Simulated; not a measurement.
Pm4+, 57 electrons, occupied as [Xe] 4f3.

Calculated with a radial shooting solver on a logarithmic mesh with Libxc functionals: scalar-relativistic Kohn-Sham, RPBE, spin-unpolarised, spherical densities, point nucleus.

Energy parts (hartree):
part                       energy
total                 -10017.9885
kinetic                10686.5842
electron-nucleus      -24252.7595
Hartree                 3775.4297
exchange-correlation    -227.2429

Orbitals (lengths in bohr, moments of r in powers of bohr; <r^-3> diverges for s and p1/2):
orbital,occ.,eigenvalue (hartree),<r^4>,<r>,<r^-3>
1s,2,-1656.562,1.416e-06,0.02318,-
2s,2,-270.9516,0.0002295,0.09896,-
2p,6,-242.1291,0.0001697,0.08712,9575
3s,2,-60.65395,0.009078,0.2605,-
3p,6,-51.60704,0.009495,0.2588,1965
3d,10,-39.21873,0.007714,0.2363,267.4
4s,2,-13.59889,0.2243,0.5906,-
4p,6,-10.61667,0.2919,0.6242,435.2
4d,10,-6.40199,0.4615,0.6797,49.57
4f,3,-1.86661,2.042,0.8724,6.740
5s,2,-3.12492,6.327,1.370,-
5p,6,-2.34171,10.67,1.549,70.63
5d,0,-1.34126,33.63,2.030,5.504
6s,0,-1.13419,130.2,2.968,-

The highest occupied level is 4f at -50.793 eV. The density falls to 0.001 e/bohr^3 at r = 3.20 bohr.

Timing: the run behind this took 0.15 s on one thread (processor not recorded).
